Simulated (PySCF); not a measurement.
# Polarisability and C₆ of Po²⁺ (polonium, charge +2)

[Xe] 4f14 5d10 6s2 6p2, high-spin 3P determinant. Calculation: PySCF 2.14, in ANO-RCC-VTZP; the spin-free X2C one-electron Hamiltonian (Gaussian nucleus). Coupled (time-dependent) response in atomic units; α is the mean over directions. The basis has no added diffuse functions, which lowers α and C₆.

| method | mean α (bohr³) | α xx, yy, zz | C₆ (like pair) | S(−4) |
| --- | --- | --- | --- | --- |
| PBE0 | 15.49 | 14.52, 15.98, 15.98 | 124.0 | 45.40 |

S(−4) is the Cauchy moment in α(ω) = α(0) + S(−4) ω² + …

Spin-orbit coupling is absent.

α(iu) at PBE0:

```
u (hartree)  α(iu) (bohr³)
          0          15.49
     0.0500          15.38
      0.100          15.05
      0.200          13.90
      0.300          12.40
      0.500          9.454
      0.750          6.801
       1.00          5.137
       1.50          3.320
       2.00          2.377
       3.00          1.419
       5.00         0.6762
```

A single London oscillator, α(iu) = α/(1 + u²/ω²), gives C₆ = (3/4) ω α². Matching the computed C₆ needs ω = 4 × 124.0 / (3 × 15.49²) = 0.689 hartree.

For an ion, C₆ is the dispersion term alone; charge-induced terms of lower order in 1/R come first.

The components differ because the open shell of this determinant is not spherical; for a pure term their mean is the scalar polarisability.

Spin-orbit coupling is strong in this species (close to jj coupling), so the high-spin LS determinant is a model state, not a physical level.
